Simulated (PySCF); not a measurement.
The PySCF input:
```python
from pyscf import gto, scf, cc

mol = gto.Mole()
mol.atom = '''
    C     1.20091201   -0.35409013   -0.26035158
    N     0.15514093    0.39416532    0.26496238
    C    -1.19676442   -0.02448973   -0.00558254
    H     1.05672953   -0.73061468   -1.25611142
    H     2.18829747   -0.05352778    0.03476338
    H     0.30544302    0.67453837    1.22592736
    H    -1.48256189   -0.93781616    0.53384176
    H    -1.29621216   -0.21507721   -1.07354631
    H    -1.88256807    0.77481933    0.27599336
'''
mol.basis = 'sto-3g'
mol.spin = 1
mol.verbose = 4
mol.build()

mf = scf.UHF(mol)
mf.kernel()

mycc = cc.CCSD(mf)
mycc.kernel()
et = mycc.ccsd_t()
print('E(CCSD(T)) = %.10f' % (mycc.e_tot + et))
```

Task: What does this run give for the MP2 correlation energy, SCF-reference Mulliken (on the basis functions themselves) charges in atom order, number of basis functions?

Result: 
- MP2 correlation energy = -0.1347 Eh
- SCF-reference Mulliken (on the basis functions themselves) charges in atom order = C1 -0.04, N2 -0.34, C3 -0.08, H4 0.05, H5 0.05, H6 0.17, H7 0.05, H8 0.07, H9 0.07
- number of basis functions = 21

These values belong to the state on which the SCF converged, which isn't shown to be the lowest.
